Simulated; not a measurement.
Reactions of H8N2OSi2, SMILES `N[SiH2][SiH](N)O`.

Isolated molecules relaxed with PBE0-D4/def2-TZVP; ΔE leaves out vibrations. CCSD(T)/CBS is the MP2 limit (def2-TZVPP, def2-QZVPP) plus CCSD(T) − MP2 in def2-TZVPP, frozen cores. This one scheme is used for every species, atoms too. For atomizations the MP2-based limit and the directly extrapolated one differ by several kJ/mol either way, and by 10 to 25 for some Ge, Se and Sn compounds, so smaller differences from it don't rank the levels. Open shells (•) are unrestricted, without spin–orbit coupling. Spin–orbit coupling would lower the free atoms: a little for O, Si. Bonds to Br are less sure, by a few kJ/mol each and by 10 to 20 or more in all where they break to atoms, as the def2 sets lack core-valence functions. Scalar relativity is left out up to krypton. Each species was taken in one conformer, which may not be the lowest.

```csv
reaction,CCSD(T)/CBS(def2) (kcal/mol)
`N[SiH2][SiH](N)O` + `N[SiH](F)S` → `N[Si@H](F)S[Si@@H](N)O` + `N[SiH3]`,?
`N[SiH2][SiH](N)O` + `N[SiH2]N` → `N[SiH2]N[SiH](N)O` + `N[SiH3]`,-24.7
`N[SiH2][SiH](N)O` + CH₄ → `C[SiH](N)[SiH2]N` + H₂O,26.1
`N[SiH2][SiH](N)O` → `N[Si](N)(O)[SiH3]`,-7.8
`N[SiH2][SiH](N)O` + H₂ → `N[SiH](O)[SiH3]` + NH₃,4.7
`N[SiH2][SiH](N)O` + SiH₄ → `N[SiH](O)[SiH2][SiH3]` + NH₃,?
`N[SiH2][SiH](N)O` + CH₄ → `C[SiH2][SiH](N)O` + NH₃,11.5
`N[SiH2][SiH](N)O` + H₂S → `N[SiH2][SiH](O)S` + NH₃,-1.6
`N[SiH2][SiH](N)O` + HBr → `N[SiH](O)Br` + `N[SiH3]`,?
`N[SiH2][SiH](N)O` → 8 H• + 2 N• + O• + 2 Si•,1066.9
```

Task: Fill in the missing values. (An estimate is asked.)

Result: Computed: `N[SiH2][SiH](N)O` + `N[SiH](F)S` → `N[Si@H](F)S[Si@@H](N)O` + `N[SiH3]`: -22.6 kcal/mol; `N[SiH2][SiH](N)O` + SiH₄ → `N[SiH](O)[SiH2][SiH3]` + NH₃: +7.2 kcal/mol; `N[SiH2][SiH](N)O` + HBr → `N[SiH](O)Br` + `N[SiH3]`: -29.1 kcal/mol.

Largest T1 diagnostic: 0.013, for `N[SiH](O)[SiH2][SiH3]`.

Wall times of runs on species here (2 to 15 atoms): PBE0-D4/def2-TZVPP single point (20 runs), 0.05 to 5.5 s each on 2 to 4 threads, plus one NVIDIA H100 GPU for 5 of the runs; PBE0-D4/def2-TZVP relaxation (20 runs), 0.15 s to 1.8 min each on 2 to 4 threads, plus one NVIDIA H100 GPU for 5 of the runs. They ran on various AMD EPYC, Arm Neoverse and Intel Xeon processors (where recorded). Some hosts and some GPUs were shared, and the program was a development build.
